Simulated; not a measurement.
Intended: I3Si, charge +1, singlet, at a GFN2-xTB geometry (a state made from the parent by changing its charge) (all electrons, no relativity), HF/STO-3G.

The input:
Input:
```yaml
crystal:
  periodic: [true, true, true]
  atoms:
    - {symbol: I, position_ang: [-1.99594826, -1.35889980, 0.00189587]}
    - {symbol: Si, position_ang: [0.00000000, 0.00000000, -0.00000000]}
    - {symbol: I, position_ang: [2.17379142, -1.04770570, -0.08582139]}
    - {symbol: I, position_ang: [-0.17784317, 2.40660550, 0.08392551]}
basis:
  gaussian:
    orbitals: STO-3G
hamiltonian:
  xc: hf
total_charge: 1
```

Output, abridged:

```
Error: YAML parse error: error: line 2 column 3: crystal: missing field `lattice` (a structure is typed as `lattice` and `atoms`, a molecule's as `atoms` in Å alone, or read from a run's directory, `checkpoint`)
 --> <input>:2:3
  |
1 | crystal:
2 |   periodic: [true, true, true]
  |   ^ crystal: missing field `lattice` (a structure is typed as `lattice` and `atoms`, a molecule's as `atoms` in Å alone, or read from a run's directory, `checkpoint`)
3 |   atoms:
4 |     - {symbol: I, position_ang: [-1.99594826, -1.35889980, 0.001895…
  |
```

### Question
Why isn't this the intended calculation, and what should change?

### Answer
periodic was left true beside a Gaussian basis. The program stops before any SCF cycle: `Error: YAML parse error: error: line 2 column 3: crystal: missing field 'lattice' (a structure is typed as 'lattice' and 'atoms', a molecule's as 'atoms' in Å alone, or read from a run's directory, 'checkpoint')`. Mend: periodic: [false, false, false].
```diff
 crystal:
-  periodic: [true, true, true]
+  periodic: [false, false, false]
   atoms:
```
The mended run converges to -20837.59046 Eh.
